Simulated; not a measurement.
Polarisability of the lawrencium ion Lr+, [Rn] 5f14 7s2, at imaginary frequency. Calculated with a radial shooting solver on a logarithmic mesh with Libxc functionals: non-relativistic Kohn-Sham, LDA (Slater exchange, Perdew-Wang correlation), spin-polarised, spherical densities, point nucleus; relativity is left out, which matters for an element this heavy. Response by self-consistent Sternheimer equations with the Hartree and adiabatic LDA kernel.

w (hartree)  alpha1(iw) (bohr^3)
0.00266                    92.54
0.0143                     91.82
0.0360                     88.01
0.0697                     77.67
0.118                      60.21
0.186                      40.93
0.280                      25.76
0.413                      16.07
0.605                      10.32
0.892                      6.763
1.35                       4.328
2.12                       2.561
3.59                       1.321
6.94                      0.5250
17.5                      0.1209

Static values: alpha1 = 92.57 bohr^3 (13.72 angstrom^3; uncoupled 179.5). C6 = 1119, triple-dipole C9 = 73240 atomic units. One-pole (London) frequency 4 C6 / (3 alpha1^2) = 0.174 hartree, against 0.361 for minus the highest occupied eigenvalue. The dipole shielding factor is 0.990, as the force sum rule N/Z = 0.990 demands.

Timing: the calculation behind this took 2 s (wall time) on one thread (processor not recorded).
